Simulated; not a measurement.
# Relative energy of two isomers of AlGeH6Si

We compare X, `[AlH2][GeH][SiH3]`, a doublet, with Y, `[AlH2][SiH2][GeH2]`, a doublet. Both are isolated molecules in the gas phase, relaxed with PBE0-D3(BJ)/def2-SVP; the shapes shown needn't be the lowest conformers.

X (Å):

```json
{"atom": "Al", "x (Å)": "-1.0191", "y (Å)": "1.6629", "z (Å)": "-1.3566"}
{"atom": "Ge", "x (Å)": "0.3262", "y (Å)": "0.2161", "z (Å)": "0.0234"}
{"atom": "Si", "x (Å)": "2.1467", "y (Å)": "-1.1203", "z (Å)": "-0.7006"}
{"atom": "H", "x (Å)": "-0.6655", "y (Å)": "1.7393", "z (Å)": "-2.9032"}
{"atom": "H", "x (Å)": "-2.2059", "y (Å)": "2.4907", "z (Å)": "-0.7018"}
{"atom": "H", "x (Å)": "0.0786", "y (Å)": "0.0618", "z (Å)": "1.5396"}
{"atom": "H", "x (Å)": "2.3276", "y (Å)": "-0.9348", "z (Å)": "-2.1723"}
{"atom": "H", "x (Å)": "1.8895", "y (Å)": "-2.5673", "z (Å)": "-0.4201"}
{"atom": "H", "x (Å)": "3.4089", "y (Å)": "-0.7248", "z (Å)": "-0.0015"}
```

Y (Å):

```xyz
9

Al    0.1623    1.5746   -1.2136
Ge    2.0157   -1.0326   -0.3525
Si   -0.3264   -0.7012   -0.5354
H     0.3422    2.6795   -0.0859
H     0.4349    1.8655   -2.7517
H    -0.9380   -0.9389    0.8063
H    -0.8555   -1.6594   -1.5515
H     2.6967   -0.1239    0.7001
H     2.7794   -0.8570   -1.6879
```

Energies in hartree; the thermal terms are from PBE0-D3(BJ)/def2-SVP harmonic frequencies (ideal gas, rigid rotor, one conformer each, 298.15 K, 1 atm) and include the zero-point energy:

|  | X | Y |
| --- | --- | --- |
| E, CCSD(T)/def2-SVP | −2609.692718 | −2609.673209 |
| E, MP2/def2-SVP | −2609.635296 | −2609.614005 |
| E, MP2/def2-TZVPP | −2610.152513 | −2610.130835 |
| zero-point energy | 0.045445 | 0.044305 |
| H(298 K) − E | 0.054066 | 0.052915 |
| G(298 K) − E | 0.012029 | 0.011338 |

Task: Correct the CCSD(T) difference for the basis set by the MP2 change, then work out ΔE, ΔE₀, ΔH and ΔG for X → Y in kcal/mol (1 Eh = 627.51 kcal/mol) and the equilibrium ratio [Y]/[X].

Result: 1. Differences Y − X: CCSD(T) +0.019509, MP2 in the small set +0.021291, MP2 in the large set +0.021678 Eh.
2. ΔE = +0.019509 + (+0.021678 − (+0.021291)) = +0.019896 Eh = +12.48 kcal/mol.
3. ΔE₀ = ΔE + ΔZPE = +0.019896 + (−0.001140) Eh = +11.77 kcal/mol.
4. ΔH = ΔE + (−0.001151) Eh = +11.76 kcal/mol.
5. ΔG = ΔE + (−0.000691) Eh = +12.05 kcal/mol, so ΔS = (ΔH − ΔG)/T = −4.1 J/(mol K).
6. kT = 0.9442 mEh, so K = [Y]/[X] = exp(−ΔG/kT) = exp(−20.34) ≈ 1.5 × 10^−9.

Structure X is favoured at this temperature. An error of 1 kcal/mol in ΔG would change K by a factor of 5.4. Mirror images and further conformers aren't counted.

As drawn, Y has 1 Al–Si, 1 Ge–H in place of 1 Al–Ge, 1 Si–H.

Other levels gave ΔE = +9.9 (PBE0-D3(BJ)/def2-SVP); +15.9 (HF/def2-SVP); +13.4 (MP2/def2-SVP); +12.2 (CCSD(T)/def2-SVP) kcal/mol. Open shells are spin-unrestricted. The correlated steps freeze 19 core orbitals; the filled d shell of Ge is correlated, in a basis made for valence electrons. Programs: an electronic-structure code.

Time and hardware: 10 timed runs behind this (inputs of 9 atoms) took 9 s to 2.4 min of wall time each (median 29 s), on 2 threads of Intel Xeon Platinum 8259CL (Skylake/Cascade Lake). Launch command: `dft run input.yaml --threads 2 --pin off --max-ram 4350MiB --events-out events.jsonl --progress --plain --runs-dir runs`. The hosts were shared, and the program was a development build.
